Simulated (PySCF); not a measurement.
These compounds are isomers of formula C$_{8}$H$_{12}$NP.

A. SMILES CC(C)(C)c1cpccn1
B. SMILES Cc1ccpc(N(C)C)c1
C. `Cc1ccpcc1N(C)C`
D. `C#C[P@@]1(=N)C[C@@H](C)[C@@H]1C=C`

Spectrum 1. ¹³C{¹H} NMR (computed): δ 182.7 (C), 163.0 (CH), 145.8 (C), 128.7 (CH), 117.1 (CH), 44.0 (CH3), 27.0 (CH3).

Spectrum 2. ¹³C{¹H} NMR (computed): δ 161.7 (C), 158.0 (CH), 151.0 (CH), 143.1 (CH), 140.1 (C), 45.1 (CH3), 22.6 (CH3).

Spectrum 3. ¹³C{¹H} NMR (computed): δ 176.2 (C), 156.3 (CH), 154.4 (CH), 152.3 (CH), 41.8 (C), 32.6 (CH3).

Spectrum 4. ¹³C{¹H} NMR (computed): δ 143.7 (CH), 122.6 (CH2), 96.7 (CH), 87.9 (C), 64.0 (CH), 50.1 (CH2), 36.8 (CH), 23.7 (CH3).

[PySCF 2.14: coordinates at the GFN2-xTB level; σ from GIAO-PBE0/pcSseg-1; gas phase; non-relativistic; fast rotation and ring inversion assumed for equivalent nuclei; a single conformation]

Chemical shifts δ = σref − σ; ¹³C (186.93 ppm) against TMS, all at this level. Splittings of carbon signals by F and P are missing where no couplings were computed. Shifts are as computed. Against solution values, carbons near 30 ppm lie about +3 ppm off and those near 130 ppm about +5 ppm. Of 1211 compounds with measured shifts, 218 miss one by over three times the rms of a fit or turn the order of signals round; such compounds aren't used in these exercises.

Question: Which spectrum belongs to which compound?

Answer: 1–B, 2–C, 3–A, 4–D.

- Spectrum 1 (B): 7 ¹³C signals; δC 182.7 is an aromatic carbon bearing nitrogen; δC 128.7 is an aromatic CH.
- Spectrum 2 (C): 7 ¹³C signals; δC 161.7 is an aromatic carbon bearing nitrogen; δC 45.1 is a methyl carbon bonded to N.
- Spectrum 3 (A): 6 ¹³C signals; δC 156.3 is an aromatic CH next to a ring nitrogen; δC 41.8 is a quaternary sp3 carbon on an aromatic ring.
- Spectrum 4 (D): 8 ¹³C signals; δC 143.7 is an alkene CH; δC 122.6 is a terminal =CH2 carbon.

Time and hardware: 4 timed runs behind this (PBE0/pcSseg-1 NMR shielding; inputs of 22 atoms) needed 55 s to 3.7 min of wall time each, on one thread of Arm Neoverse V1 (where recorded). Some hosts were shared, so the times are rough.
